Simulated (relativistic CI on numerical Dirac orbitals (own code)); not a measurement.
One change at a time: Cm I

Base calculation: Dirac-Coulomb-Breit CI, orbitals from a KLI potential per configuration, model QED, valence Slater integrals scaled by 0.85, P86 correlation energy added to each configuration.

Configurations in the expansion (outside the closed core [Rn]): 5f⁷6d7s², 5f⁸7s², 5f⁷7s²7p, 5f⁹7s, 5f⁷7s²8p, 5f⁷7s²8s, 5f⁷7s²9s. The list is cut by size and lacks configurations that can hold low levels.

Variants: (1) Slater integrals left unscaled; (2) no correlation estimate; (3) Breit term removed; (4) only the first 3 configurations. Shifts of the energy above 5f⁷6d7s² ⁹D°2, in cm⁻¹, for the lowest level and the first level of each name with at least 55 % of one term (blank where a level changes its place among those of its configuration and J or its character, or is not in the variant):

```tsv
Level	Base	Δ(1)	Δ(2)	Δ(3)	Δ(4)
5f⁷6d7s² ⁹D°2	0.0	0.0	0.0	0.0	0.0
5f⁷6d7s² ⁹D°3	249.5	+87.1	0.0	-4.4	0.0
5f⁷6d7s² ⁹D°4	691.2	+189.1	0.0	-0.1	-0.1
5f⁷6d7s² ⁹D°5	1497.6	+282.8	0.0	+32.7	-0.1
5f⁷6d7s² ⁹D°6	2972.8	+331.6	0.0	+126.3	0.0
5f⁷7s²7p ⁹P3	9037.8	+912.2	-2316.0	-71.7	+5.2
5f⁷6d7s² ⁷D°4	10113.6	+2021.6	0.0	-16.0	+0.1
5f⁷6d7s² ⁷D°3	10512.4	+1931.6	-0.1	+34.1	+0.5
5f⁷6d7s² ⁷D°2	10781.9	+1928.2	-0.1	+47.9	+0.8
5f⁷6d7s² ⁷D°5	10796.6	+1868.1	0.0	+52.7	+0.3
5f⁷6d7s² ⁷D°1	11204.9	+1850.8	0.0	+93.5	+0.7
5f⁸7s² ⁷F6	12655.1	+4691.9	+2408.5	+674.4	+9.2
5f⁷7s²7p ⁹P5	14886.0	+938.9	-2314.9	+22.5	+11.8
5f⁷7s²7p ⁷P3	15769.5	+1137.7	-2314.7	+11.3	+3.6
```

Correlation outside the listed configurations is missing or only estimated: errors of thousands of cm⁻¹ between configurations and terms are usual at this charge. Rates and lifetimes follow the computed energies and can be off by large factors. The fine structure of a lone outer electron comes out too small, for d and f at times inverted, and misplaced configurations move strength between like terms.

LS names give the leading component of a level, which can be under half, so a name can repeat, a term be missing and a line seem to break the LS rules.

Cost: 5 timed runs behind this took 14 to 21 s of wall time each (median 20 s), on one thread (processor not recorded).
